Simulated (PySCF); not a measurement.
## Substituent effects on chemical shifts

Parent skeleton `[CH3:1][NH:2][CH2:3][SiH2:4][C:5]#[N:6]`; one hydrogen on atom 1 is replaced by X. Hydrogens on one atom are averaged.

PySCF 2.14.0 with density-fitted response routines calculation with GFN2-xTB structure and NMR shieldings at PBE0/pcSseg-1/GIAO; non-relativistic, rapidly exchanging positions averaged, one conformer, no solvent.

Scale: 13C, 29Si, 1H vs TMS; NH3 for 15N (reference shieldings calculated alike).

Known members:
```json
{"X": "CF3", "C1": "58.8", "N2": "31.4", "C3": "38.0", "Si4": "-74.7", "C5": "122.5", "N6": "367.4", "H(C1)": "3.32", "H(C3)": "2.87", "H(Si4)": "4.38"}
{"X": "ethynyl", "C1": "42.6", "N2": "48.0", "C3": "39.0", "Si4": "-71.9", "C5": "125.5", "N6": "371.3", "H(C1)": "3.54", "H(C3)": "2.90", "H(Si4)": "4.62"}
{"X": "CH=NMe", "C1": "54.6", "N2": "38.0", "C3": "37.6", "Si4": "-69.6", "C5": "123.4", "N6": "364.5", "H(C1)": "3.59", "H(C3)": "2.65", "H(Si4)": "4.38"}
{"X": "CHF2", "C1": "62.0", "N2": "38.1", "C3": "39.4", "Si4": "-73.4", "C5": "122.6", "N6": "367.6", "H(C1)": "3.03", "H(C3)": "2.74", "H(Si4)": "4.42"}
{"X": "CH3", "C1": "47.8", "N2": "50.7", "C3": "35.0", "Si4": "-68.3", "C5": "126.3", "N6": "365.8", "H(C1)": "3.14", "H(C3)": "3.04", "H(Si4)": "4.40"}
```

Four more derivatives gave (δ, ppm):
```tsv
compound	C1	N2	C3	Si4	C5	N6	H(C1)	H(C3)	H(Si4)
1	66.8	53.9	39.6	-74.2	123.1	366.3	3.27	2.79	4.39
2	53.8	63.6	39.1	-73.8	126.4	372.3	3.11	3.12	4.19
3	47.3	50.4	38.5	-68.0	123.9	366.4	3.53	2.47	4.45
4	65.6	49.9	40.0	-65.1	126.2	366.9	2.89	2.87	4.37
```

**Question.** Their substituents are CH2SiH3, cBu, isopropenyl, propynyl. Which is which?

**Answer.** 1: X = isopropenyl (C=C(C)CNC[SiH2]C#N); 2: X = CH2SiH3 (N#C[SiH2]CNCC[SiH3]); 3: X = propynyl (CC#CCNC[SiH2]C#N); 4: X = cBu (N#C[SiH2]CNCC1CCC1).

Experimental scales use liquid or dissolved standards, which lie at an offset from isolated NH3 (liquid NH3: subtract about 20 ppm). Unscaled 15N shifts of sp2 nitrogen come out 20 to 40 ppm too high even then.

Cost: 9 timed runs behind this (PBE0/pcSseg-1 NMR shielding; inputs of 16 to 24 atoms) took 26 to 65 s of wall time each (median 54 s), on one thread of various Arm Neoverse processors. The hosts were shared, so the times are rough.
